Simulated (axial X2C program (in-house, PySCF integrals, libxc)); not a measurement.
## Testing model relations on NhF

A bond curve at the CCSD(T) level, two-component, was computed with an axial X2C code built on PySCF integrals (basis Nh dyall-cv3z [14s16p11d8f1g], F dyall-av3z [7s6p3d2f] (cores contracted in-house)) for the state Ω = 0 (closed shell). Its fit gives Re = 2.1976 Å, ωe = 435.4 cm⁻¹, ωexe = 1.96 cm⁻¹ and αe = 1.234e-03 cm⁻¹; the masses are 286.0000 and 18.9984 u. Two-component means X2C with spin–orbit coupling and atomic mean-field Coulomb and Gaunt terms.

Correlated methods: 20 electrons correlated (number of frozen shells: Nh 6 s, 5 p, 3 d, 2 f; F 1 s), 248 virtual spin orbitals or spinors in MP2, 110 natural virtuals in coupled cluster.

Q: Find the reduced mass, Be and the force constant.

A: From the CCSD(T) values: μ = 17.8150 u. Be = 16.8576/(μ Re²) = 0.1959 cm⁻¹. k = 5.8918×10⁻⁷ μ ωe² = 1.99 mdyn/Å.

Q: Estimate the centrifugal constant by the Kratzer relation.

A: D = 4Be³/ωe² = 1.59e-07 cm⁻¹.

Q: Give B0, the J = 1←0 line in GHz and the most populated J at 300 K (kT = 208.5 cm⁻¹).

A: B0 = Be − αe/2 = 0.1953 cm⁻¹; 2B0 = 11.71 GHz; J(max) ≈ √(kT/2B0) − 1/2 = 22.6, so J = 23.

Q: Where do the fundamental and the first overtone lie?

A: ν(1←0) = ωe − 2ωexe = 431.5 cm⁻¹; ν(2←0) = 2ωe − 6ωexe = 859.0 cm⁻¹.

Q: A Morse curve ties αe to the other constants (Pekeris). How well does that hold?

A: αe(Morse) = 6Be²/ωe × (√(ωexe/Be) − 1) = 1.144e-03 cm⁻¹; the CCSD(T) curve gives 1.234e-03 cm⁻¹, a ratio of 0.93.

Occupations by symmetry block were frozen at the best pattern of an incomplete PBE0 search. CCSD and (T) use frozen natural virtuals with an MP2 correction for the truncation; (T) itself is uncorrected, so its De runs slightly low.

Run time: the run behind this (2 atoms in its input) took 4.5 min on one thread of Intel Xeon at 2.3 GHz. The host was shared with other jobs, which can slow a run.
